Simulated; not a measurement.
CdCl2, charge +1, doublet, geometry from GFN2-xTB (strongly bent at Cd here, though the neutral CdCl2 molecule is linear, so the energy is that of a distorted shape) (a state made from the parent by changing its charge; the spin is typed, not shown lowest) (core potentials on Cd).

The program was given this input:
Input:
```yaml
crystal:
  periodic: [false, false, false]
  atoms:
    - {symbol: Cd, position_ang: [-0.45611652, 0.20968775, -0.35721888]}
    - {symbol: Cl, position_ang: [1.81680333, 0.05012491, -0.79008748]}
    - {symbol: Cl, position_ang: [-0.52894491, -0.64218445, 1.79870550]}
basis:
  gaussian:
    orbitals: def2-TZVPD
hamiltonian:
  xc: b3lyp
total_charge: 1
magnetization: {spin_polarized: true, initial_magnetization: 1}
```

Problem. Estimate the number of basis functions that the program with B3LYP/def2-TZVPD returns for this input.

Solution. 132

Problem. Estimate the total energy that B3LYP/def2-TZVPD returns for this input.

Solution. -1087.9541 Eh

Problem. Give the <S^2> at the level B3LYP/def2-TZVPD.

Solution. 0.757
